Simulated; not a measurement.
CH6AlBO can be A, `OC[BH][AlH2]`, or B, `[CH3][AlH][BH]O`.

Calculated with an electronic-structure code (gas phase, PBE0-D4/def2-TZVP geometries, no zero-point term in ΔE). CBS: MP2 limit from def2 TZ/QZ plus the TZ coupled-cluster correction, frozen cores. Functionals use def2-TZVPP. B3LYP here is the variant with VWN-RPA as its local correlation; programs differ in this. One conformer a species, not always the lowest.

Task: Which isomer does CCSD(T)/CBS put lower? Give the gap. (Best estimate.)

Result: The calculation gave: B, by 228.4 kJ/mol.

Task: Give E(B) − E(A) in kJ/mol with B2PLYP, PBE0-D4, CCSD(T)/def2-SVP, MP2/def2-TZVPP, ωB97M-V, PBE-D4, B3LYP. (Estimate.)

Result: The calculation gave: B2PLYP -228.8, PBE0-D4 -220.7, CCSD(T)/def2-SVP -231.5, MP2/def2-TZVPP -236.7, ωB97M-V -226.2, PBE-D4 -220.3, B3LYP -223.3. None reverses the order clearly.

Task: Does the order hold for the free energy at 298.15 K (harmonic terms from PBE0-D4)? (Estimate.)

Result: the program gave: Yes: G(B) − G(A) = -223.1 kJ/mol, for one conformer each. Modes under 60 cm⁻¹, often nearly free rotors, make the harmonic entropy too high.

Largest T1 diagnostic: 0.013.

Leaving LDA and LC-ωPBE aside and taking each functional with its dispersion term where it has one, the values, not all of them listed here, spread over 15.4 kJ/mol, from B2PLYP to B97M-V. At CCSD(T), def2-SVP lies −3.1 kJ/mol from the extrapolated value and def2-TZVPP −0.2 kJ/mol.

Wall-clock times of runs on species here (10 atoms): PBE-D4/def2-TZVPP single point (2 runs), 3.2 to 3.3 s each; CCSD(T)/def2-SVP single point (2 runs), 3.4 s each; wB97M-V/def2-TZVPP single point (2 runs), 14 s each; PBE0-D4/def2-TZVP relaxation (2 runs), 1.7 to 4.4 min each. They ran on 2 threads of Arm Neoverse V1 or Arm Neoverse V2. The hosts were shared, and the program was a development build.
